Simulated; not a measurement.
Neutral magnesium, 12 electrons, occupied as [Ne] 3s2.

All-electron calculation, scalar-relativistic Kohn-Sham, LDA (Slater exchange, Perdew-Wang correlation), spin-unpolarised, spherical densities, finite nucleus; Fermi nuclear charge, rms radius 3.057 fm. Program: a radial shooting solver on a logarithmic mesh with Libxc functionals.

Energy parts (eV):
| part | energy |
|---|---|
| total | -5427.478 |
| kinetic | 5427.184 |
| electron-nucleus | -13040.582 |
| Hartree | 2607.111 |
| exchange-correlation | -421.192 |

Orbitals (lengths in bohr, moments of r in powers of bohr; r(max) is where P^2 peaks):
| orbital | occ. | eigenvalue (eV) | <r> | <1/r> | r(max) |
|---|---|---|---|---|---|
| 1s | 2 | -1253.423 | 0.1311 | 11.58 | 0.08539 |
| 2s | 2 | -79.2969 | 0.7008 | 2.092 | 0.5485 |
| 2p | 6 | -46.7260 | 0.6908 | 1.955 | 0.4772 |
| 3s | 2 | -4.7819 | 3.132 | 0.4271 | 2.514 |
| 3p | 0 | -1.3739 | 4.528 | 0.2924 | 3.499 |
| 4s | 0 | -0.0542 | 15.03 | 0.09591 | 9.660 |

The highest occupied level is 3s at -4.782 eV. Summed over all electrons, <r^2> = 27.98 bohr^2, which gives a Langevin (diamagnetic) susceptibility term of -22.2 x 10^-6 cm^3/mol. The electron density at the nucleus is 1151 e/bohr^3 (large components only). The density falls to 0.001 e/bohr^3 at r = 4.52 bohr.

Time and hardware: the calculation behind this took 0.07 s of wall time on one thread (processor not recorded).
